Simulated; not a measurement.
Cf70+, 28 electrons, occupied as [Ar] 3d8 4s2 (not the ground configuration). Method: scalar-relativistic Kohn-Sham, PBE, spin-polarised, spherical densities, point nucleus; open shells are filled with parallel spins first (spin-orbit coupling, left out, can overturn this in heavy ions); computed with a radial shooting solver on a logarithmic mesh with Libxc functionals.

Unscreened Slater integrals over Kohn-Sham orbitals (hartree). They are taken over the spin-up orbitals. Empty in this configuration: 4p.

F0(4s,4s): 3.5020
F0(4s,3d): 4.3511
G2(4s,3d): 0.44407
F0(4s,3p): 4.2733
G1(4s,3p): 0.45800
F0(4s,4p): 3.4167
G1(4s,4p): 2.2646
F0(3d,3d): 7.3888
F2(3d,3d): 3.8056
F4(3d,3d): 2.4586
F0(3d,3p): 6.9139
F2(3d,3p): 3.3206
G1(3d,3p): 3.5849
G3(3d,3p): 2.3888
F0(3d,4p): 4.2090
F2(3d,4p): 1.2677
G1(3d,4p): 0.40768
G3(3d,4p): 0.41862
F0(3p,3p): 6.6487
F2(3p,3p): 3.3049
F0(3p,4p): 4.1371
F2(3p,4p): 1.3480
G0(3p,4p): 0.37339
G2(3p,4p): 0.44562
F0(4p,4p): 3.3417
F2(4p,4p): 1.7178

Derived for the open shells (J is the average intra-shell exchange parameter used in DFT+U). 3d: Racah B = F2/49 - 5 F4/441 = 0.04979 hartree, C = 35 F4/441 = 0.1951 hartree, C/B = 3.92, F4/F2 = 0.646, J = (F2 + F4)/14 = 0.4474 hartree.

Timing: the run behind this needed 0.19 s of wall time on one thread (processor not recorded).
